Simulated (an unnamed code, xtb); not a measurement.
One start, two levels: Cl3H5Si3 (intended: SMILES Cl[SiH2][SiH2][SiH](Cl)Cl), every atom displaced at random, sigma 0.45 A.

```xyz
11

Cl     0.0897    -2.5486     0.5544
Si    -0.1269    -1.1107     1.2106
Si     0.5449     0.5965    -0.1995
Si    -0.7482     1.3247    -1.2539
Cl     0.4356     1.2697    -2.0235
Cl    -2.1741     1.0181    -0.5068
H      1.3137    -1.4177     2.7188
H     -1.5624    -0.7658     2.2545
H      2.3483     0.4180    -0.6275
H      1.1570     1.9694     0.6877
H     -1.2776    -0.7536    -2.8148
```
Charge 0, spin multiplicity 1.

With GFN2-xTB as run in xtb 6.7.1 the first stationary point (very flat minimum (lowest mode 11 cm⁻¹; its symmetry is not resolved)) lies 948.3 kcal/mol below the start; the intended bonds are there; point group C1.

Task: What does PBE0/def2-TZVP, restricted in the unnamed code give from the same start?

Result: The same connectivity: the first stationary point (very flat minimum (lowest mode 17 cm⁻¹; its symmetry is not resolved)) lies 789.1 kcal/mol below the start; the intended bonds are there; point group C1.
Bonds (Å): Cl1–Si2 2.064, Si2–Si3 2.342, Si2–H7 1.484, Si2–H8 1.483, Si3–Si4 2.338, Si3–H9 1.488, Si3–H10 1.489, Si4–Cl5 2.052, Si4–Cl6 2.054, Si4–H11 1.479; angles (°): Cl1–Si2–Si3 108.1, Cl1–Si2–H7 107.9, Cl1–Si2–H8 108.1, Si3–Si2–H7 111.8, Si3–Si2–H8 111.5, H7–Si2–H8 109.4, Si2–Si3–Si4 109.8, Si2–Si3–H9 109.9, Si2–Si3–H10 110.1, Si4–Si3–H9 109.2, Si4–Si3–H10 108.2, H9–Si3–H10 109.6, Si3–Si4–Cl5 109.9, Si3–Si4–Cl6 108.4 (the first ones only).  Bonds are judged by distance (1.2 times the sum of covalent radii, 1.32 for bridging hydrogen, 1.5 where pieces are held stiffly; atoms across a flat four-ring of two O, N, S or halogen bridges, and doubly bridged s-block atoms, are not joined).
